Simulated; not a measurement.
Input (PBE0/def2-TZVPD):

Input:
```yaml
crystal:
  periodic: [false, false, false]
  atoms:
    - {symbol: Pt, position_ang: [-0.00000000, -0.00000000, -0.16157079]}
    - {symbol: O, position_ang: [0.00000000, 0.00000000, 1.57531520]}
basis:
  gaussian:
    orbitals: def2-TZVPD
hamiltonian:
  xc: {name: PBE0}
total_charge: 1
magnetization: {spin_polarized: true, initial_magnetization: 3}
```

End of the output:

```
integrals: 0.02 GiB planned
596 factors; their error is unknown
mean field: 0.25 GiB planned
mean field evaluation 1: about -5267.4229 eV, gradient 6.1e1 eV
mean field evaluation 2: about -5114.3978 eV, gradient 1.6e2 eV
mean field evaluation 4: about -5279.4857 eV, gradient 1.9e1 eV
mean field evaluation 8: about -5280.6562 eV, gradient 9.4e-2 eV
mean field evaluation 16: about -5280.7054 eV, gradient 4.4e-4 eV
mean field -5280.70543970 eV, -194.0623455183 hartree, gradient 3.3e-5 eV, S^2 3.762044; 1 other end points of the search recorded, 0 dependent functions left out
reference -5280.70546801 eV, -194.0623465588 hartree; 14, 11 occupied and 69, 72 virtual orbitals, 596 factors
Total energy: -5280.70546801 eV, -194.0623465588 hartree
```

This state (charge 1, quartet) is run at the relaxed geometry of the species with charge 0 and multiplicity 3.
